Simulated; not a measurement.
Trend from Li+ to Fr+: ionisation energy by Delta-SCF between NIST ground configurations, and size. Calculated with a radial shooting solver on a logarithmic mesh with Libxc functionals: Dirac Kohn-Sham, PBE, spin-unpolarised, spherical densities, finite nucleus; open shells fill j = l - 1/2 first; Fermi nuclear charge, rms radius of each element as measured or else 0.836 A^(1/3) + 0.57 fm.

species,configuration,IE (eV),NIST (eV),kind,-e(HOMO) (eV),outermost,<r> outermost (bohr),r at 0.001 e/bohr^3 (bohr)
Li+,[He],79.266,75.640,theory,60.414 (1s1/2),1s1/2,0.579,1.86
K+,[Ar],31.834,31.625,exp.,24.793 (3p3/2),3p3/2,1.43,3.31
Rb+,[Kr],27.289,27.290,exp.,21.361 (4p3/2),4p3/2,1.73,3.64
Cs+,[Xe],23.089,23.157,exp.,18.156 (5p3/2),5p3/2,2.10,4.04
Fr+,[Rn],20.684,22,semi-emp.,16.177 (6p3/2),6p3/2,2.32,4.22

Reference values: NIST Atomic Spectra Database (exp. = measured, semi-emp. = semi-empirical, theory = theoretical value adopted there). Spin polarisation and multiplet splitting are left out, so open shells lie too high by an amount that depends on their filling.

Beside tabulated values, note that spin-unpolarised runs miss the spin-polarisation part of the exchange energy of open shells.

Time and hardware: 10 timed runs behind this took 0.03 to 0.23 s of wall time each (median 0.13 s), on one thread (processor not recorded).
